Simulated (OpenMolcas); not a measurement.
Cm4+: effect of the metal basis and ligand basis

Cm4+ with 6 ligands (fluoride) in octahedral coordination (Oh) at 2.16 Å. A charge of +0.333 e stands 2.4 Å behind each ligand.

```json
{
 "Program": "OpenMolcas",
 "Method": "CASSCF",
 "Spin-orbit coupling": "state interaction with AMFI integrals over the reference wave functions"
}
```

Fixed: active space 6 electrons in 7 orbitals (5f), DKH2 Hamiltonian.

States (labels of O, the rotations of Oh). Energies in cm-1 above the lowest state or level, χT in cm3 K/mol; under a threefold ground state the first gap can be a small split of the lowest multiplet, not the spin-orbit step.

```json
{"Run": "A", "Metal basis": "ANO-RCC-VDZP", "Ligand basis": "ANO-RCC-VDZP", "Ground state": "7T1", "First state of that spin": "7T2 2819", "First gap with spin-orbit (degeneracies)": "2441 (1, 3)", "χT at 300 K": "0.222", "Cost": "roughly 3 core-minutes"}
{"Run": "B", "Metal basis": "ANO-RCC-VTZP", "Ligand basis": "ANO-RCC-VDZP", "Ground state": "7T1", "First state of that spin": "7T2 2789", "First gap with spin-orbit (degeneracies)": "2376 (1, 3)", "χT at 300 K": "0.229", "Cost": "roughly 2.6 core-minutes"}
{"Run": "C", "Metal basis": "ANO-RCC-VTZP", "Ligand basis": "ANO-RCC-VTZP", "Ground state": "7T1", "First state of that spin": "7T2 2786", "First gap with spin-orbit (degeneracies)": "2375 (1, 3)", "χT at 300 K": "0.228", "Cost": "roughly 6 core-minutes"}
```

Costs are those of the RASSCF and RASSI steps.

High states are left out of the spin-orbit mixing, so the order of close 5f levels may be wrong. Without dynamic correlation the ligand-field splitting of an f shell can come out too small, at times by half. No measured value stands beside these numbers; the geometry is a model, was not optimised and need not be the one that this ion takes.

Hardware used for the timed runs behind this: one thread of various AMD EPYC and Arm Neoverse processors. The hosts were shared with other jobs.
